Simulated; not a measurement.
The gradient vanishes at this geometry of isotetrasilane (point group C3v).

```xyz
14

Si    -0.0092     2.0986    -0.7561
Si     0.0604     0.1892     0.6126
Si     1.9114    -1.1487     0.0581
Si    -1.9313    -1.0410     0.4033
H      1.2494     2.8973    -0.6170
H     -0.1551     1.6883    -2.1882
H     -1.1703     2.9705    -0.3914
H      0.2014     0.6310     2.0422
H      3.1867    -0.3799     0.2128
H      1.7997    -1.6014    -1.3644
H      1.9740    -2.3586     0.9376
H     -1.9045    -2.2482     1.2883
H     -3.1143    -0.2025     0.7757
H     -2.0983    -1.4946    -1.0134
```
Charge 0, spin multiplicity 1.

Task: Minimum or saddle, according to PBE/def2-TZVP, unrestricted?

Result: Minimum. Modes (cm⁻¹): 74, 81, 81, 91, 91, 104, 334, 406, 406, 432, 432, 440, 544, 546, 546, 672, 672, 826, 826, 865, 901, 904, 904, 908, 908, 910, 2121, 2148, 2148, 2152, 2162, 2163, 2163, 2164, 2164, 2168. No other multiplicity that converged ends lower. At this point <S²> = 0.00.
